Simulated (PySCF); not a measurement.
**Electron correlation in Hs(95+) (hassium, charge +95)**

Starting occupation: [Ne] 3s2 3p1, 3p3/2 with m_j = +3/2. All numbers are calculated (PySCF 2.14, X2C-1e with screened-nucleus spin-orbit coupling, Gaussian nucleus, in an uncontracted even-tempered set (17 s from 46 bohr⁻², ratio 2.4; 15 p from 60 bohr⁻², ratio 2.4; 4 d from 190 bohr⁻², ratio 2.6; 4 f from 290 bohr⁻², ratio 2.6)). Frozen: 1s2; 11 electrons correlated; the 48 highest virtual spinors left out.

MP2 pair energies summed by pair of shells (mhartree):

```tsv
pair	energy	share (%)
2p1/2-2p3/2	-112.77	17.9
3s1/2-3s1/2	-105.30	16.7
2p3/2-2p3/2	-102.39	16.2
2p3/2-3s1/2	-57.11	9.1
2p3/2-2s1/2	-50.64	8.0
3p3/2-3s1/2	-48.13	7.6
2p1/2-2s1/2	-36.25	5.8
2p1/2-2p1/2	-31.08	4.9
2p1/2-3s1/2	-22.92	3.6
2p3/2-3p3/2	-19.62	3.1
2s1/2-2s1/2	-17.14	2.7
2s1/2-3s1/2	-13.02	2.1
2p1/2-3p3/2	-9.03	1.4
2s1/2-3p3/2	-4.71	0.7
```

Total MP2 correlation energy: -630.12 mhartree.

At this charge the one-electron X2C treatment keeps the bare 1/r₁₂, with no two-electron picture change or Breit term. The effect here is smaller than on the frozen 1s shell.
